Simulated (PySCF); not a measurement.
Ge(GeH3)2Me2, C2H12Ge3.
Bonds: Ge1–Ge2, Ge1–Ge6, Ge1–C10, Ge1–C14. Hydrogens: H3, H4, H5 on Ge2; H7, H8, H9 on Ge6; H11, H12, H13 on C10; H15, H16, H17 on C14.

Computed by this run: PBE0-D3(BJ)/def2-SVP geometry optimisation, gas phase in PySCF; density fitting, grid level 1; the optimiser is geomeTRIC in internal coordinates, started from a GFN2-xTB structure with every atom displaced at random (about 0.03 Å).

At the end of the run (lengths in Å): Ge1–C10 1.963, Ge6–H9 1.544, Ge1–Ge6 2.427, C14–H15 1.100, C10–H13 1.100, Ge2–H5 1.542, Ge2–H4 1.542, Ge2–Ge1–Ge6 109.0°, Ge2–Ge1–C10 110.0°, C10–Ge1–C14 109.4°, H15–C14–Ge1–Ge2 60°, H3–Ge2–Ge1–Ge6 177°.

**Question.** These geometries were met on the way; a selection of coordinates is given. Order them by energy above the end point, lowest first.
A. Ge1–C10 1.964, Ge6–H9 1.555, Ge1–Ge6 2.404, C14–H15 1.098, C10–H13 1.098, Ge2–H5 1.553, Ge2–H4 1.539, Ge2–Ge1–Ge6 114.9°, Ge2–Ge1–C10 106.2°, C10–Ge1–C14 107.0°, H15–C14–Ge1–Ge2 54°, H3–Ge2–Ge1–Ge6 172°
B. Ge1–C10 1.964, Ge6–H9 1.542, Ge1–Ge6 2.427, C14–H15 1.100, C10–H13 1.100, Ge2–H5 1.541, Ge2–H4 1.543, Ge2–Ge1–Ge6 109.6°, Ge2–Ge1–C10 109.7°, C10–Ge1–C14 109.3°, H15–C14–Ge1–Ge2 59°, H3–Ge2–Ge1–Ge6 176°
C. Ge1–C10 1.967, Ge6–H9 1.552, Ge1–Ge6 2.420, C14–H15 1.101, C10–H13 1.098, Ge2–H5 1.547, Ge2–H4 1.542, Ge2–Ge1–Ge6 113.5°, Ge2–Ge1–C10 107.2°, C10–Ge1–C14 108.1°, H15–C14–Ge1–Ge2 56°, H3–Ge2–Ge1–Ge6 173°
D. Ge1–C10 2.073, Ge6–H9 1.440, Ge1–Ge6 2.357, C14–H15 1.048, C10–H13 1.146, Ge2–H5 1.500, Ge2–H4 1.576, Ge2–Ge1–Ge6 116.2°, Ge2–Ge1–C10 105.1°, C10–Ge1–C14 104.8°, H15–C14–Ge1–Ge2 51°, H3–Ge2–Ge1–Ge6 172°

**Answer.** B (0.001 eV), C (0.012 eV), A (0.048 eV), D (0.531 eV).

| step | E above end (eV) | rms distance from the end, all atoms (Å) | largest force (eV/Å) | rms shift of all bonds from the end (Å) |
| --- | --- | --- | --- | --- |
| 5 | 0.001 | 0.019 | 0.040 | 0.001 |
| 2 | 0.012 | 0.086 | 0.230 | 0.003 |
| 1 | 0.048 | 0.102 | 0.638 | 0.008 |
| 0 | 0.531 | 0.111 | 2.790 | 0.048 |

Rows stand in the order of the answer.

Cost: the PBE0-D3(BJ)/def2-SVP geometry optimisation behind this (17 atoms in its input) took 7 min of wall time on one thread of Intel Xeon at 2.5 GHz, with a peak memory of 1.1 GiB. The host was shared with other jobs.
